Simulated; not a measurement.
Molecule: C$_{4}$H$_{2}$ISe (charge -1, singlet). It need not be the lowest isomer of its formula. Whether it binds its extra electron was not tested at this geometry. 
Coordinates optimised at B3LYP-D3(BJ)/def2-TZVP:
```
C
C 1 1.3585
H 2 1.0782 1 128.39
C 1 1.4113 2 122.91 3 180.00
C 4 1.3381 1 109.29 2 0.00
H 5 1.0807 4 132.09 1 -180.00
Se 2 1.8755 3 121.48 1 180.00
I 1 2.1871 2 115.99 3 0.00
```
Charge -1, spin multiplicity 1.

Total electronic energies in hartree. Valence correlation only, unless marked. Spin-orbit coupling is left out. The frozen core is the preceding noble-gas configuration, with the filled d and f shells of earlier blocks. In def2 rows, elements after Kr have scalar-relativistic effective core potentials. STO-3G rows are all-electron and non-relativistic. Basis-set limits of correlation are two-point, X^-3; Hartree-Fock from the larger set.

The Hartree-Fock reference is unstable (checked in the largest basis), which strains HF and MP2. 

```json
[
 {"level": "HF/def2-SVP", "program": "unnamed code", "energy (Eh)": "-2848.62288"},
 {"level": "HF/def2-TZVPPD", "program": "unnamed code", "energy (Eh)": "-2849.11310"},
 {"level": "BLYP-D4/def2-TZVPD", "program": "unnamed code + dftd4", "energy (Eh)": "-2852.86775"},
 {"level": "r2SCAN/def2-TZVPD", "program": "unnamed code", "energy (Eh)": "-2852.93308"},
 {"level": "B3LYP/def2-TZVPD", "program": "unnamed code", "energy (Eh)": "-2853.04125"},
 {"level": "PBE0/def2-TZVPD", "program": "unnamed code", "energy (Eh)": "-2852.45505"},
 {"level": "BHLYP-D4/def2-TZVPD", "program": "unnamed code + dftd4", "energy (Eh)": "-2852.75436"},
 {"level": "r2SCANh-D4/def2-TZVPD", "program": "unnamed code + dftd4", "energy (Eh)": "-2852.91120"},
 {"level": "r2SCAN0-D4/def2-TZVPD", "program": "unnamed code + dftd4", "energy (Eh)": "-2852.87580"},
 {"level": "HSE06-D4/def2-TZVPD", "program": "unnamed code + dftd4", "energy (Eh)": "-2852.45888"},
 {"level": "HSE06/def2-TZVPD", "program": "unnamed code", "energy (Eh)": "-2852.44890"},
 {"level": "CAM-B3LYP-D3(BJ)/def2-TZVPD", "program": "unnamed code + dftd3", "energy (Eh)": "-2852.95147"},
 {"level": "wB97M-V/def2-TZVPD", "program": "unnamed code", "energy (Eh)": "-2852.70227"},
 {"level": "B2GP-PLYP/def2-TZVPD", "program": "unnamed code", "energy (Eh)": "-2851.83159"},
 {"level": "MP2/STO-3G", "program": "unnamed code", "energy (Eh)": "-9375.07028"},
 {"level": "MP2/def2-TZVPP", "program": "unnamed code", "energy (Eh)": "-2850.05318"},
 {"level": "SCS-MP2/def2-SVP", "program": "unnamed code", "energy (Eh)": "-2849.34324"},
 {"level": "SCS-MP2/def2-TZVPPD", "program": "unnamed code", "energy (Eh)": "-2850.03627"},
 {"level": "SCS-MP2/def2-QZVPP", "program": "unnamed code", "energy (Eh)": "-2850.16299"},
 {"level": "CCSD/STO-3G", "program": "unnamed code", "energy (Eh)": "-9375.11574"},
 {"level": "CCSD(T)/def2-SVP", "program": "unnamed code", "energy (Eh)": "-2849.43726"},
 {"level": "CCSD(T)/def2-TZVPP", "program": "unnamed code", "energy (Eh)": "-2850.13132"},
 {"level": "CCSD(T)/CBS(def2-TZVPPD,def2-QZVPPD)", "program": "unnamed code", "energy (Eh)": "-2850.3066"}
]
```

Totals of different functionals don't rank their quality; only differences between species are comparable.
